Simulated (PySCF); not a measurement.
Electron correlation in Md⁹⁰⁺ (mendelevium, charge +90)

[Ne] 3s1, 2S determinant. Calculation: PySCF 2.14, in an uncontracted even-tempered set (16 s from 36 bohr⁻², ratio 2.5; 13 p from 47 bohr⁻², ratio 2.5; 4 d from 170 bohr⁻², ratio 2.7; 4 f from 250 bohr⁻², ratio 2.7); scalar relativity by spin-free X2C-1e. Frozen: 1s2; 9 electrons correlated; the 18 highest virtual orbitals of each spin left out.

| level | correlation energy (mhartree) |
| --- | --- |
| CCSD | -405.53 |
| (T) | -0.04 |
| CCSD(T) | -405.57 |

Diagnostics: T1 = 2.0e-05, D1 = 0.0001, largest double amplitude 0.001.

Cost of the coupled-cluster step: about 9 core-seconds, for 9 correlated electrons.

Iterations:

```
CC2 = 0
CCSD nocc = (np.int64(5), np.int64(4)), nmo = (84, 84)
frozen orbitals [[0, 85, 86, 87, 88, 89, 90, 91, 92, 93, 94, 95, 96, 97, 98, 99, 100, 101, 102], [0, 85, 86, 87, 88, 89, 90, 91, 92, 93, 94, 95, 96, 97, 98, 99, 100, 101, 102]]
max_cycle = 100
direct = 0
conv_tol = 1e-08
conv_tol_normt = 1e-06
diis_space = 8
diis_start_cycle = 0
Init t2, MP2 energy = -0.405127054166634
Init E_corr(UCCSD) = -0.405127054166637
cycle = 1  E_corr(UCCSD) = -0.405513726037823  dE = -0.000386671871  norm(t1,t2) = 0.000112854
cycle = 2  E_corr(UCCSD) = -0.405531923732687  dE = -1.81976949e-05  norm(t1,t2) = 2.21571e-06
cycle = 3  E_corr(UCCSD) = -0.405532060625442  dE = -1.36892755e-07  norm(t1,t2) = 6.01408e-08
cycle = 4  E_corr(UCCSD) = -0.40553206116694  dE = -5.41498346e-10  norm(t1,t2) = 2.61389e-10
UCCSD converged
E(UCCSD) = -23167.70180892777  E_corr = -0.4055320611669403
UCCSD(T) correction = -3.54786866518053e-05
```

At this charge the one-electron X2C treatment keeps the bare 1/r₁₂, with no two-electron picture change or Breit term. The effect here is smaller than on the frozen 1s shell; and a scalar Hamiltonian misses the large spin-orbit splitting of the p shells, which matters for ns² → np² pairs.
